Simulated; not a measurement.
Results of a calculation; reference values are marked as such.
Coulomb parameter of the 6d shell of the seaborgium ion Sg+ in the model configuration [Rn] 5f14 6d3.5 7s1.5, as a second difference U = [E(n + 0.25) + E(n - 0.25) - 2 E(n)] / (0.25)^2 with all orbitals relaxed. "Bare": the charge of the atom changes with n. "Screened": the 7s shell takes up the change at fixed total charge, which measures U(6d,6d) + U(7s,7s) - 2 U(6d,7s). Level of theory: scalar-relativistic Kohn-Sham, PBE, spin-unpolarised, spherical densities, point nucleus (a radial shooting solver on a logarithmic mesh with Libxc functionals).

\begin{tabular}{lrr}
case & configuration & E - E(n) (eV) \\ \hline
start & [Rn] 5f14 6d3.5 7s1.5 & 0.000 \\
bare +0.25 & [Rn] 5f14 6d3.75 7s1.5 & -2.562 \\
bare -0.25 & [Rn] 5f14 6d3.25 7s1.5 & 3.109 \\
screened +0.25 & [Rn] 5f14 6d3.75 7s1.25 & 0.661 \\
screened -0.25 & [Rn] 5f14 6d3.25 7s1.75 & -0.642 \\
\end{tabular}

U(bare) = 8.752 eV, U(screened by 7s) = 0.317 eV, against the Slater integral F0(6d,6d) = 11.299 eV with frozen orbitals.

Cost: 5 timed runs behind this took 0.29 s of wall time each, on one thread (processor not recorded).
